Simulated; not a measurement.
`CC[SiH]1CO1`, relaxed with RKS PBE-D4/def2-SVP in the Gaussian-basis code of the program from a rough embedded geometry. The force threshold is 0.03 eV/Å; the program also tests the step.

Total charge 0; spin multiplicity 1.

Start:

```xyz
13

C    -0.420   -1.608    0.967
C    -0.564   -0.774   -0.231
Si   -0.193    0.998    0.034
C     1.069    1.854   -1.100
O     1.393    1.371    0.283
H    -0.626   -2.717    0.730
H    -1.062   -1.348    1.780
H     0.643   -1.634    1.320
H     0.040   -1.190   -1.044
H    -1.617   -0.894   -0.598
H    -1.094    1.822    0.897
H     0.952    2.892   -1.198
H     1.479    1.230   -1.841
```

| step | energy (eV) | largest force (eV/Å) | largest move (Å) |
| --- | --- | --- | --- |
| 1 | -13148.1677 | 3.121 | 0.000 |
| 2 | -13148.6025 | 1.356 | 0.155 |
| 3 | -13148.6894 | 0.353 | 0.074 |
| 4 | -13148.6961 | 0.244 | 0.023 |
| 5 | -13148.6984 | 0.061 | 0.023 |
| 6 | -13148.6991 | 0.030 | 0.013 |

End:

```xyz
13

C    -0.427   -1.682    1.017
C    -0.595   -0.835   -0.255
Si   -0.174    0.981   -0.019
C     1.023    1.887   -1.078
O     1.488    1.348    0.211
H    -0.682   -2.746    0.833
H    -1.082   -1.325    1.839
H     0.618   -1.648    1.387
H     0.059   -1.212   -1.071
H    -1.638   -0.901   -0.638
H    -1.118    1.734    0.873
H     1.037    2.994   -1.138
H     1.490    1.405   -1.962
```

Run time 8.5 s (4 threads of an Arm Neoverse V1 on a shared host); peak host memory 0.15 GiB.
